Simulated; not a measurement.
Calculated with an electronic-structure code (gas phase, PBE0-D4/def2-TZVP geometries, no zero-point term in ΔE). CCSD(T)/CBS is the MP2 limit (def2-TZVPP, def2-QZVPP) plus CCSD(T) − MP2 in def2-TZVPP, frozen cores. DFT in def2-TZVPP. def2 core potentials past Kr. For Ge, Te outer-core shells are correlated without core-valence functions, which leaves a few kJ/mol of doubt a bond. Scalar relativity is left out up to krypton. One conformer a species, not always the lowest.

Reaction (redistribution): `CSBO` + `[GeH3][TeH]` → `CSB[TeH]` + `[OH][GeH3]`

`CSBO`:

```xyz
9

C     1.161    0.675    0.942
S    -0.247   -0.454    1.071
B    -0.847   -0.509   -0.617
O    -1.926   -1.286   -0.882
H     1.275    1.018   -0.085
H     0.996    1.532    1.594
H     2.068    0.158    1.253
H    -0.295    0.130   -1.471
H    -2.186   -1.263   -1.804
```

`[GeH3][TeH]`:

```xyz
6

Ge   -0.515   -0.175    0.385
Te    1.142   -0.358   -1.555
H    -1.335    1.117    0.276
H    -1.433   -1.397    0.248
H     0.223   -0.215    1.730
H     1.918    1.029   -1.084
```

`CSB[TeH]`:

```xyz
9

C    -0.979    1.326   -0.482
S     0.564    0.658    0.194
B     0.301   -1.086    0.187
Te    1.776   -2.460    0.878
H    -1.141    0.958   -1.494
H    -1.820    1.058    0.154
H    -0.877    2.411   -0.506
H    -0.719   -1.563   -0.205
H     2.896   -1.302    1.273
```

`[OH][GeH3]`:

Cartesian coordinates in Å:
```
O -0.472 -1.288 -0.044
Ge -0.009 0.434 -0.075
H 0.181 -1.838 0.394
H -1.165 1.123 -0.805
H 1.321 0.606 -0.835
H 0.144 0.963 1.364
```

Question: Is it downhill or uphill in electronic energy at CCSD(T)/CBS, and by how much? (Best estimate.)

Answer: the program gave: Uphill: ΔE = +95.9 kJ/mol.

Question: What do these levels give: PBE-D4, BHLYP, LC-ωPBE, CCSD/def2-TZVPP, HF/def2-QZVPP, SCS-MP2/def2-QZVPP? (Estimate.)

Answer: Computed: PBE-D4 99.0, BHLYP 110.7, LC-ωPBE 104.6, CCSD/def2-TZVPP 98.0, HF/def2-QZVPP 111.9, SCS-MP2/def2-QZVPP 92.1 kJ/mol.

Largest T1 diagnostic among the species: 0.013.

In def2-TZVPP, CCSD(T) changes the Hartree–Fock value by −17.9 kJ/mol (the triples alone add −3.9 kJ/mol) and MP2 changes it by −21.2 kJ/mol. From BLYP to BHLYP (50 % exact exchange), in def2-TZVPP and without D4, ΔE moves by +7.4 kJ/mol.

Wall-clock times of runs on species here (6 to 9 atoms): LC-wPBE/def2-TZVPP single point (3 runs), 0.4 to 2.3 s each; PBE-D4/def2-TZVPP single point (4 runs), 0.4 to 2.3 s each; MP2/def2-QZVPP single point (3 runs), 8.5 to 16 s each; PBE0-D4/def2-TZVP relaxation (4 runs), 2.2 to 72 s each; CCSD(T)/def2-TZVPP single point (4 runs), 2.5 to 57 s each; PBE0-D4/def2-TZVP vibrational analysis (4 runs), 11 s to 1.7 min each. They ran on 2 to 4 threads of Arm Neoverse V2 or Intel Xeon 6975P-C (where recorded). Some hosts were shared, and the program was a development build.
